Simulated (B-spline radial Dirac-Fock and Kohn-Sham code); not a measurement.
**Ionisation of each subshell: Fm⁶¹⁺**

System: the Fm⁶¹⁺ ion in the configuration 1s2 2s2 2p6 3s2 3p6 3d10 4s2 4p6 4d3; nuclear rms radius 5.8852 fm (A = 257).

Method: Dirac-Fock (average of configuration) total-energy differences with a finite nucleus, the Breit interaction including its frequency dependence, and self-energy and vacuum-polarisation corrections. Computed with a B-spline atomic structure program. Correlation energy is missing from these numbers. Energies are counted from the vacuum level.

All terms are in eV, carry their sign (relaxation lowers the binding energy) and add up to the binding energy; ⟨r⟩ is the mean radius of the orbital in the initial state.

```tsv
subshell	−ε (Koopmans)	relaxation	Breit	QED	binding energy	⟨r⟩ (bohr)
K	146619.3	-72.81	-648.78	-346.26	145551.4	0.012
L1	31376.2	-29.03	-86.14	-60.77	31200.3	0.049
L2	30446.8	-35.12	-140.71	-7.54	30263.4	0.040
L3	24587.1	-27.71	-70.49	-8.58	24480.3	0.051
M1	10737.1	-7.40	-19.33	-14.62	10695.8	0.128
M2	10322.3	-8.57	-31.12	-2.30	10280.3	0.119
M3	8888.5	-6.47	-15.16	-2.53	8864.4	0.138
M4	8263.6	-8.72	-13.69	0.88	8242.0	0.119
M5	7987.8	-7.92	-9.39	0.23	7970.7	0.124
N1	5023.4	-1.12	-6.39	-4.80	5011.1	0.258
N2	4825.2	-1.29	-9.99	-0.73	4813.2	0.253
N3	4347.6	-0.97	-4.80	-0.86	4341.0	0.281
N4,5	4021.6	-1.07	-3.26	0.13	4017.4	0.275
```

For the deepest level, K (1s), the Breit terms make up -0.446 % of the binding energy, QED -0.238 % and orbital relaxation -0.050 %.

Going to the tabulated ground configuration of the next ion removes an electron from N4,5 (4d), computed at 4017.4 eV. NIST lists 4070 ± 12 eV as the ionisation energy of this species (theoretical), +52.55 eV from the computed value. Where a p, d or f shell is open in either ion the computed value averages over both j values and all terms, while the table refers to the lowest levels; that difference holds spin-orbit splitting (largest in heavy or highly charged ions), term energies where several electrons share open shells, and correlation, and it can reach 10 % or more.
